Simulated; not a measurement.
Two isomers of C8H16: A = `CC[C@@H]1CCC[C@H]1C`, B = `C[C@@H]1CCC[C@H](C)C1`.

Calculated with an electronic-structure code (gas phase, PBE0-D4/def2-TZVP geometries, no zero-point term in ΔE). CBS: MP2 limit from def2 TZ/QZ plus the TZ coupled-cluster correction, frozen cores. Functionals use def2-TZVPP. B3LYP here is the variant with VWN-RPA as its local correlation; programs differ in this. One conformer a species, not always the lowest.

Task: Which isomer does CCSD(T)/CBS put lower? Give the gap. (Estimate.)

Result: Computed: B, by 6.7 kcal/mol.

Task: Give E(B) − E(A) in kcal/mol with CCSD/def2-TZVPP, B2PLYP, MP2/def2-TZVPP, PBE0-D4, HF/def2-TZVPP, B3LYP-D4, B3LYP. (Estimate.)

Result: Computed: CCSD/def2-TZVPP -6.6, B2PLYP -6.4, MP2/def2-TZVPP -6.8, PBE0-D4 -6.5, HF/def2-TZVPP -6.6, B3LYP-D4 -6.6, B3LYP -6.1. None reverses the order clearly.

Largest T1 diagnostic: 0.009.

Wall times of runs on species here: CCSD(T)/def2-TZVPP single point (2 runs), 27 to 31 s each. They ran on one NVIDIA H100 GPU, with 4 threads of AMD EPYC 7R13. Shared hosts and GPUs; development build.
